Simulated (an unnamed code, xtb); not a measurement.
One start relaxed at several levels (xtb for GFN2-xTB, else the unnamed code in def2-TZVP; the unnamed code runs restricted): ethylmethylamine (intended: SMILES CCNC), torsions set: C1-C2-N3-C4 = 180 deg, C2-N3-C4-H11 = 90 deg.

```xyz
13

C      0.1941    -1.1979     1.4157
C      0.3960    -0.5148     0.0707
N     -0.5815     0.5430    -0.1127
C     -0.4400     1.2313    -1.3768
H     -0.8191    -1.5849     1.4845
H      0.8967    -2.0185     1.5308
H      0.3488    -0.4917     2.2294
H      1.4346    -0.1408    -0.0056
H      0.2461    -1.2382    -0.7380
H     -0.4984     1.2102     0.6509
H     -1.0496     0.7294    -2.1262
H      0.6043     1.1791    -1.6869
H     -0.7318     2.2941    -1.3355
```
Charge 0, spin multiplicity 1.

Bonds are judged by distance (1.2 times the sum of covalent radii, 1.32 for bridging hydrogen, 1.5 where pieces are held stiffly; atoms across a flat four-ring of two O, N, S or halogen bridges, and doubly bridged s-block atoms, are not joined).

```csv
level,first stationary point,lowering from it (kcal/mol),final structure,point group,C–C bonds (Å),C–N bonds (Å),C–H bonds (Å),lowest mode (cm⁻¹),"rough cost (core-s, shared machine)"
GFN2-xTB,minimum,0.0,same bonds,C1,1.522,1.447 to 1.451,1.086 to 1.106,113,-
PBE0-D3(BJ),minimum,0.0,same bonds,C1,1.513,1.445 to 1.447,1.092 to 1.106,123,200
```
